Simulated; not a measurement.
Calculated with an electronic-structure code (gas phase, PBE0-D4/def2-TZVP geometries, no zero-point term in ΔE). CCSD(T)/CBS is the MP2 limit (def2-TZVPP, def2-QZVPP) plus CCSD(T) − MP2 in def2-TZVPP, frozen cores. This one scheme is used for every species. DFT in def2-TZVPP. For Ge outer-core shells are correlated without core-valence functions, which leaves a few kJ/mol of doubt a bond. Scalar relativity is left out up to krypton. One conformer a species, not always the lowest.

`C[B]([GeH3])[AlH][F]` + H₂ → `C[B]([AlH2])[GeH3]` + H–F  (hydrogenolysis of the Al–F bond)

```
         level  ΔE (kcal/mol)
       PBE0-D4           38.8
 HF/def2-TZVPP           39.6
 MP2/CBS(def2)           42.6
CCSD/CBS(def2)           40.5
```

Q: What does CCSD(T)/CBS give? (Estimate.)

A: Computed: +40.9 kcal/mol. The listed levels differ from it by -2.1, -1.3, 1.7, -0.4 kcal/mol.

Largest T1 diagnostic among the species: 0.013.

From PBE to PBE0 (25 % exact exchange), in def2-TZVPP and without D4, ΔE moves by −0.8 kcal/mol. In def2-TZVPP, CCSD(T) changes the Hartree–Fock value by +0.8 kcal/mol (the triples alone add +0.4 kcal/mol) and MP2 changes it by +2.5 kcal/mol.

CCSD(T)/CBS has its own doubt, a few kJ/mol and more with outer-core shells, so smaller differences from it don't rank the levels.

Wall-clock times of runs on species here (2 to 12 atoms): CCSD(T)/def2-QZVPP single point (2 runs), 0.15 to 0.75 s each on 2 threads; CCSD(T)/def2-TZVPP single point (4 runs), 0.1 s to 6.9 min each on 2 to 4 threads. They ran on Arm Neoverse V1 or Arm Neoverse V2 (where recorded). Some hosts were shared, and the program was a development build.
